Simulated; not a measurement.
Nudged elastic band run: H$_{3}$NS$_{3}$Zn

Input:

```yaml
crystal:
  periodic: [false, false, false]
  atoms:
    - { symbol: "N", position_ang: [0.094411, 1.494585, -0.22504] }
    - { symbol: Zn, position_ang: [1.055667, 0.182715, 0.621481] }
    - { symbol: S, position_ang: [1.43529, -1.858963, 1.293708] }
    - { symbol: S, position_ang: [0.276355, -2.262129, -0.456264] }
    - { symbol: S, position_ang: [-1.636981, -1.542372, -0.116532] }
    - { symbol: H, position_ang: [-0.260447, 2.263156, 0.340162] }
    - { symbol: H, position_ang: [0.484202, 1.900079, -1.073544] }
    - { symbol: H, position_ang: [-1.356397, -0.234071, -0.439672] }
basis:
  gaussian: { orbitals: def2-SVP }
hamiltonian:
  xc: pbe0
  dispersion: d4
neb:
  order_check: false
  images: 9
  f_tol: 0.05
  max_iterations: 31
  final_atoms:
    - { symbol: "N", position_ang: [0.09364343, 1.49329822, -0.22505764] }
    - { symbol: Zn, position_ang: [1.05518407, 0.18244254, 0.62234797] }
    - { symbol: S, position_ang: [1.43592879, -1.85909907, 1.29417956] }
    - { symbol: S, position_ang: [0.2764354, -2.26517428, -0.45414144] }
    - { symbol: S, position_ang: [-1.63393471, -1.53729186, -0.11706045] }
    - { symbol: H, position_ang: [0.4889288, 1.90262766, -1.06935935] }
    - { symbol: H, position_ang: [-0.27121606, 2.25697039, 0.34034852] }
    - { symbol: H, position_ang: [-1.3528697, -0.2307736, -0.44695818] }
  initial_path:
    images:
      - { positions_ang: [[0.094411, 1.494585, -0.22504], [1.055667, 0.182715, 0.621481], [1.43529, -1.858963, 1.293708], [0.276355, -2.262129, -0.456264], [-1.636981, -1.542372, -0.116532], [-0.260447, 2.263156, 0.340162], [0.484202, 1.900079, -1.073544], [-1.356397, -0.234071, -0.439672]] }
      - { positions_ang: [[0.20683024, 1.58308044, -0.20103833], [1.1591318, 0.2496003, 0.46988334], [1.29003914, -1.66521781, 1.23858951], [0.24316508, -2.34850733, -0.32575606], [-1.68850618, -1.61462094, -0.12635711], [-0.04552594, 2.29621639, 0.44249179], [0.31258879, 1.91778312, -0.91101372], [-1.38562293, -0.47533418, -0.6425004]] }
      - { positions_ang: [[0.31924948, 1.67157588, -0.17703667], [1.26259661, 0.3164856, 0.31828567], [1.14478829, -1.47147262, 1.18347101], [0.20997516, -2.43488566, -0.19524811], [-1.74003135, -1.68686988, -0.13618222], [0.16939512, 2.32927678, 0.54482157], [0.14097557, 1.93548725, -0.74848344], [-1.41484887, -0.71659735, -0.84532881]] }
      - { positions_ang: [[0.43166872, 1.76007132, -0.153035], [1.36606141, 0.3833709, 0.16668801], [0.99953743, -1.27772743, 1.12835252], [0.17678524, -2.52126399, -0.06474017], [-1.79155653, -1.75911882, -0.14600733], [0.38431618, 2.36233717, 0.64715136], [-0.03063764, 1.95319137, -0.58595316], [-1.4440748, -0.95786053, -1.04815721]] }
      - { positions_ang: [[0.54408796, 1.84856677, -0.12903334], [1.46952621, 0.4502562, 0.01509034], [0.85428658, -1.08398224, 1.07323402], [0.14359532, -2.60764231, 0.06576777], [-1.84308171, -1.83136776, -0.15583244], [0.59923724, 2.39539756, 0.74948114], [-0.20225086, 1.9708955, -0.42342288], [-1.47330074, -1.19912371, -1.25098562]] }
      - { positions_ang: [[0.6565072, 1.93706221, -0.10503167], [1.57299101, 0.5171415, -0.13650732], [0.70903572, -0.89023705, 1.01811553], [0.1104054, -2.69402064, 0.19627571], [-1.89460688, -1.9036167, -0.16565755], [0.8141583, 2.42845795, 0.85181093], [-0.37386407, 1.98859962, -0.26089261], [-1.50252667, -1.44038689, -1.45381402]] }
      - { positions_ang: [[0.54393445, 1.84830941, -0.12903687], [1.46942962, 0.45020171, 0.01526374], [0.85441434, -1.08400945, 1.07332834], [0.1436114, -2.60825137, 0.06619228], [-1.84247245, -1.83035173, -0.15593813], [0.7491124, 2.32329189, 0.46757687], [-0.35333447, 2.04227378, -0.14064438], [-1.47259528, -1.19846423, -1.25244285]] }
      - { positions_ang: [[0.43136169, 1.75955661, -0.15304206], [1.36586824, 0.38326192, 0.16703479], [0.99979295, -1.27778186, 1.12854114], [0.1768174, -2.5224821, -0.06389115], [-1.79033802, -1.75708677, -0.14621871], [0.6840665, 2.21812583, 0.08334282], [-0.33280487, 2.09594793, -0.02039615], [-1.44266389, -0.95654157, -1.05107168]] }
      - { positions_ang: [[0.31878894, 1.67080382, -0.17704726], [1.26230685, 0.31632212, 0.31880585], [1.14517156, -1.47155426, 1.18375395], [0.2100234, -2.43671282, -0.19397458], [-1.73820358, -1.6838218, -0.13649929], [0.6190206, 2.11295977, -0.30089124], [-0.31227527, 2.14962209, 0.09985207], [-1.41273249, -0.71461891, -0.84970051]] }
      - { positions_ang: [[0.20621618, 1.58205102, -0.20105245], [1.15874546, 0.24938233, 0.47057691], [1.29055017, -1.66532667, 1.23896676], [0.2432294, -2.35094355, -0.32405801], [-1.68606915, -1.61055683, -0.12677987], [0.5539747, 2.00779372, -0.6851253], [-0.29174567, 2.20329624, 0.2201003], [-1.3828011, -0.47269626, -0.64832935]] }
      - { positions_ang: [[0.09364343, 1.49329822, -0.22505764], [1.05518407, 0.18244254, 0.62234797], [1.43592879, -1.85909907, 1.29417956], [0.2764354, -2.26517428, -0.45414144], [-1.63393471, -1.53729186, -0.11706045], [0.4889288, 1.90262766, -1.06935935], [-0.27121606, 2.25697039, 0.34034852], [-1.3528697, -0.2307736, -0.44695818]] }
```

Command:

```bash
$ dft run input.yaml --threads 2 --pin off --max-ram 3072MiB --backend cpu --events-out ev --progress --plain --runs-dir out
```

Output, in part (warnings, iteration lines):

```
NEB end point (image 0): max|allowed force component| = 1.404e-2 eV/Å (the criterion of neb.relax_end_points is 1.000e-2)
NEB end point (image 10): max|allowed force component| = 1.185e-2 eV/Å (the criterion of neb.relax_end_points is 1.000e-2)
NEB iter   1: max|band force component| = 1.016e2 eV/Å  barrier→ = 19.6302 eV  barrier← = 19.6302 eV  Δτ_max = 0.2000 Å  (325 SCF iters)
NEB iter   2: max|band force component| = 3.072e1 eV/Å  barrier→ = 5.8942 eV  barrier← = 5.8942 eV  Δτ_max = 0.2000 Å  (308 SCF iters)
NEB iter   3: max|band force component| = 1.674e1 eV/Å  barrier→ = 2.6311 eV  barrier← = 2.6311 eV  Δτ_max = 0.2000 Å  (279 SCF iters)
NEB iter   4: max|band force component| = 6.189e0 eV/Å  barrier→ = 0.8109 eV  barrier← = 0.8109 eV  Δτ_max = 0.2000 Å  (278 SCF iters)
NEB iter   5: max|band force component| = 3.313e0 eV/Å  barrier→ = 0.4183 eV  barrier← = 0.4183 eV  Δτ_max = 0.1998 Å  (275 SCF iters)
NEB iter   6: max|band force component| = 2.166e0 eV/Å  barrier→ = 0.2866 eV  barrier← = 0.2866 eV  Δτ_max = 0.1975 Å  (280 SCF iters)
NEB iter   7: max|band force component| = 1.454e0 eV/Å  barrier→ = 0.2237 eV  barrier← = 0.2237 eV  Δτ_max = 0.1976 Å  (282 SCF iters)
NEB iter   8: max|band force component| = 4.763e-1 eV/Å  barrier→ = 0.2107 eV  barrier← = 0.2107 eV  CI = image 5  Δτ_max = 0.1929 Å  (285 SCF iters)
NEB iter   9: max|band force component| = 2.987e-1 eV/Å  barrier→ = 0.1869 eV  barrier← = 0.1870 eV  CI = image 5  Δτ_max = 0.2000 Å  (279 SCF iters)
NEB iter  10: max|band force component| = 4.425e-1 eV/Å  barrier→ = 0.1647 eV  barrier← = 0.1648 eV  CI = image 5  Δτ_max = 0.1002 Å  (279 SCF iters)
NEB iter  11: max|band force component| = 4.125e-1 eV/Å  barrier→ = 0.1630 eV  barrier← = 0.1630 eV  CI = image 5  Δτ_max = 0.1009 Å  (283 SCF iters)
NEB iter  12: max|band force component| = 3.607e-1 eV/Å  barrier→ = 0.1601 eV  barrier← = 0.1601 eV  CI = image 5  Δτ_max = 0.1004 Å  (281 SCF iters)
NEB iter  13: max|band force component| = 1.980e-1 eV/Å  barrier→ = 0.1556 eV  barrier← = 0.1556 eV  CI = image 5  Δτ_max = 0.1017 Å  (283 SCF iters)
NEB iter  14: max|band force component| = 1.803e-1 eV/Å  barrier→ = 0.1460 eV  barrier← = 0.1461 eV  CI = image 5  Δτ_max = 0.1017 Å  (282 SCF iters)
NEB iter  15: max|band force component| = 1.654e-1 eV/Å  barrier→ = 0.1325 eV  barrier← = 0.1325 eV  CI = image 5  Δτ_max = 0.1011 Å  (283 SCF iters)
NEB iter  16: max|band force component| = 1.609e-1 eV/Å  barrier→ = 0.1200 eV  barrier← = 0.1200 eV  CI = image 5  Δτ_max = 0.1010 Å  (283 SCF iters)
NEB iter  17: max|band force component| = 2.081e-1 eV/Å  barrier→ = 0.1107 eV  barrier← = 0.1107 eV  CI = image 5  Δτ_max = 0.0502 Å  (285 SCF iters)
NEB iter  18: max|band force component| = 2.419e-1 eV/Å  barrier→ = 0.1063 eV  barrier← = 0.1063 eV  CI = image 5  Δτ_max = 0.0502 Å  (283 SCF iters)
NEB iter  19: max|band force component| = 2.639e-1 eV/Å  barrier→ = 0.1008 eV  barrier← = 0.1008 eV  CI = image 5  Δτ_max = 0.1008 Å  (283 SCF iters)
NEB iter  20: max|band force component| = 2.550e0 eV/Å  barrier→ = 0.0962 eV  barrier← = 0.0962 eV  CI = image 3  Δτ_max = 0.2000 Å  (284 SCF iters)
NEB iter  21: max|band force component| = 7.941e-1 eV/Å  barrier→ = 0.1537 eV  barrier← = 0.1538 eV  CI = image 5  Δτ_max = 0.2000 Å  (282 SCF iters)
NEB iter  22: max|band force component| = 6.206e-1 eV/Å  barrier→ = 0.1000 eV  barrier← = 0.1000 eV  CI = image 5  Δτ_max = 0.2000 Å  (280 SCF iters)
NEB iter  23: max|band force component| = 2.295e0 eV/Å  barrier→ = 0.0991 eV  barrier← = 0.0991 eV  CI = image 3  Δτ_max = 0.2000 Å  (280 SCF iters)
NEB iter  24: max|band force component| = 1.083e0 eV/Å  barrier→ = 0.1205 eV  barrier← = 0.1205 eV  CI = image 5  Δτ_max = 0.1993 Å  (276 SCF iters)
NEB iter  25: max|band force component| = 2.382e0 eV/Å  barrier→ = 0.0992 eV  barrier← = 0.0992 eV  CI = image 3  Δτ_max = 0.1972 Å  (278 SCF iters)
NEB iter  26: max|band force component| = 1.444e0 eV/Å  barrier→ = 0.1429 eV  barrier← = 0.1429 eV  CI = image 5  Δτ_max = 0.2000 Å  (282 SCF iters)
NEB iter  27: max|band force component| = 2.428e0 eV/Å  barrier→ = 0.0991 eV  barrier← = 0.0991 eV  CI = image 3  Δτ_max = 0.2000 Å  (280 SCF iters)
NEB iter  28: max|band force component| = 1.290e0 eV/Å  barrier→ = 0.1227 eV  barrier← = 0.1227 eV  CI = image 5  Δτ_max = 0.2000 Å  (281 SCF iters)
NEB iter  29: max|band force component| = 2.525e0 eV/Å  barrier→ = 0.0985 eV  barrier← = 0.0986 eV  CI = image 3  Δτ_max = 0.2000 Å  (279 SCF iters)
NEB iter  30: max|band force component| = 1.465e0 eV/Å  barrier→ = 0.1729 eV  barrier← = 0.1729 eV  CI = image 5  Δτ_max = 0.1986 Å  (282 SCF iters)
NEB iter  31: max|band force component| = 2.476e0 eV/Å  barrier→ = 0.0987 eV  barrier← = 0.0987 eV  CI = image 3  Δτ_max = 0.1821 Å  (284 SCF iters)
Error: NEB band did not converge after 31 iterations: max|band force component| = 2.48e0 eV/Å (threshold 5.0e-2); raise `neb.max_iterations` in a new run, which can start from the last band evaluated (`neb.initial_path`, with `crystal.atoms` and `neb.final_atoms` set to its first and last images), …
```

The run ended unconverged. The band didn't meet its force threshold, so its energies are provisional: the largest band force was still 2.48 eV/Å, and over the last iterations the top moved between 0.10 and 0.17 eV.

Final band:

| image | path coordinate (Å) | energy (eV) |
| --- | --- | --- |
| 0 | 0.00 | 0.000 |
| 1 | 1.18 | 0.046 |
| 2 | 2.35 | 0.082 |
| 3 | 3.53 | 0.099 |
| 4 | 4.71 | 0.066 |
| 5 | 5.90 | 0.036 |
| 6 | 6.14 | 0.035 |
| 7 | 6.37 | 0.023 |
| 8 | 6.60 | 0.013 |
| 9 | 6.84 | 0.004 |
| 10 | 7.07 | 0.000 |

The run took 31 min on 2 threads of Arm Neoverse N1, on a shared host, peak memory 0.32 GiB.
